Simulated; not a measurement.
`[SiH3]O[CH](S)[InH2]` + NH₃ → `NC(S)O[SiH3]` + `[InH3]`  (substitution at a C–In bond)

Gas-phase electronic energies from the program, PBE0-D4/def2-TZVP geometries. CCSD(T)/CBS adds triple-zeta CCSD(T) − MP2 to the extrapolated MP2 energy (def2 sets, frozen cores). This one scheme is used for every species. DFT in def2-TZVPP. B3LYP here is the variant with VWN-RPA as its local correlation; programs differ in this. def2 core potentials past Kr. For In outer-core shells are correlated without core-valence functions, which leaves a few kJ/mol of doubt a bond. One conformer a species, not always the lowest.

`[SiH3]O[CH](S)[InH2]`:

Z-matrix (Å, degrees):
```
Si
O 1 1.659
H 1 1.484 2 112.2
H 1 1.482 2 105.3 3 119.0
H 1 1.489 2 109.9 3 -121.8
C 2 1.394 1 123.7 3 83.2
In 6 2.178 2 118.2 1 -167.5
S 6 1.837 2 114.5 1 -54.0
H 6 1.097 2 111.4 1 61.0
H 7 1.722 6 114.2 2 47.4
H 7 1.718 6 119.2 2 -139.9
H 8 1.347 6 97.2 2 -64.4
```

NH₃:

```xyz
4

N     0.281   -0.007   -0.014
H    -0.131   -0.890   -0.290
H    -0.042    0.192    0.924
H    -0.108    0.705   -0.620
```

`NC(S)O[SiH3]`:

```xyz
12

N    -0.119   -0.021   -1.392
C    -0.848    0.202   -0.183
S    -2.374   -0.818   -0.144
O    -0.070   -0.098    0.930
Si    1.582    0.093    0.874
H    -0.092   -1.001   -1.649
H    -0.469    0.525   -2.165
H    -1.145    1.255   -0.153
H    -2.679   -0.576    1.141
H     2.263   -0.953    0.072
H     1.986   -0.048    2.294
H     1.966    1.439    0.376
```

`[InH3]`:

Z-matrix (Å, degrees):
```
In
H 1 1.724
H 1 1.724 2 120.0
H 1 1.724 2 120.0 3 -180.0
```

```json
{"level": "r2SCAN-D4", "ΔE (kJ/mol)": "23.8", "difference from CCSD(T)/CBS": "-10.3"}
{"level": "PBE0-D4", "ΔE (kJ/mol)": "19.7", "difference from CCSD(T)/CBS": "-14.4"}
{"level": "B3LYP-D4", "ΔE (kJ/mol)": "22.4", "difference from CCSD(T)/CBS": "-11.7"}
{"level": "ωB97X-V", "ΔE (kJ/mol)": "12.7", "difference from CCSD(T)/CBS": "-21.4"}
{"level": "PBE", "ΔE (kJ/mol)": "25.2", "difference from CCSD(T)/CBS": "-8.9"}
{"level": "r2SCAN", "ΔE (kJ/mol)": "23.3", "difference from CCSD(T)/CBS": "-10.8"}
{"level": "PBE0", "ΔE (kJ/mol)": "17.3", "difference from CCSD(T)/CBS": "-16.8"}
{"level": "HF/def2-TZVPP", "ΔE (kJ/mol)": "-6.6", "difference from CCSD(T)/CBS": "-40.7"}
{"level": "MP2/def2-TZVPP", "ΔE (kJ/mol)": "32.8", "difference from CCSD(T)/CBS": "-1.3"}
{"level": "SCS-MP2/def2-TZVPP", "ΔE (kJ/mol)": "25.4", "difference from CCSD(T)/CBS": "-8.7"}
{"level": "CCSD/def2-TZVPP", "ΔE (kJ/mol)": "19.3", "difference from CCSD(T)/CBS": "-14.8"}
{"level": "CCSD(T)/def2-TZVPP", "ΔE (kJ/mol)": "24.1", "difference from CCSD(T)/CBS": "-10.0"}
{"level": "HF/def2-QZVPP", "ΔE (kJ/mol)": "-5.8", "difference from CCSD(T)/CBS": "-39.9"}
{"level": "MP2/def2-QZVPP", "ΔE (kJ/mol)": "38.8", "difference from CCSD(T)/CBS": "4.7"}
{"level": "SCS-MP2/def2-QZVPP", "ΔE (kJ/mol)": "30.8", "difference from CCSD(T)/CBS": "-3.3"}
{"level": "HF/CBS(def2)", "ΔE (kJ/mol)": "-5.7", "difference from CCSD(T)/CBS": "-39.8"}
{"level": "CCSD(T)/CBS", "ΔE (kJ/mol)": "34.1", "difference from CCSD(T)/CBS": "0"}
```

Largest T1 diagnostic among the species: 0.014.

In def2-TZVPP, CCSD(T) changes the Hartree–Fock value by +30.7 kJ/mol (the triples alone add +4.9 kJ/mol) and MP2 changes it by +39.4 kJ/mol. The D4 term adds +4.4 kJ/mol with B3LYP and +2.5 kJ/mol with PBE0; it sums over pairs of atoms, weighted by their polarisabilities, and B3LYP, whose exchange is more repulsive, gets the larger term. From PBE to PBE0 (25 % exact exchange), in def2-TZVPP and without D4, ΔE moves by −7.9 kJ/mol.

CCSD(T)/CBS has its own doubt, a few kJ/mol and more with outer-core shells, so smaller differences from it don't rank the levels.

Wall-clock times of runs on species here (4 to 12 atoms): PBE0-D4/def2-TZVPP single point (4 runs), 0.46 to 25 s each on 2 to 4 threads, plus one NVIDIA H100 GPU for one of the runs; r2SCAN-D4/def2-TZVPP single point (4 runs), 1.4 to 47 s each on 2 to 4 threads, plus one NVIDIA H100 GPU for one of the runs; wB97X-V/def2-TZVPP single point (4 runs), 1.9 to 23 s each on 2 to 4 threads, plus one NVIDIA H100 GPU for one of the runs; PBE0-D4/def2-TZVP vibrational analysis (2 runs), 7.5 to 30 s each on 2 threads; CCSD(T)/def2-QZVPP single point (2 runs), 10 to 33 s each on 2 threads; PBE0-D4/def2-TZVP relaxation (4 runs), 2.4 s to 2.6 min each on 2 to 4 threads, plus one NVIDIA H100 GPU for one of the runs. They ran on AMD EPYC 7R13 or Arm Neoverse N1 (where recorded). Some hosts and some GPUs were shared with other jobs. The program was a development build.
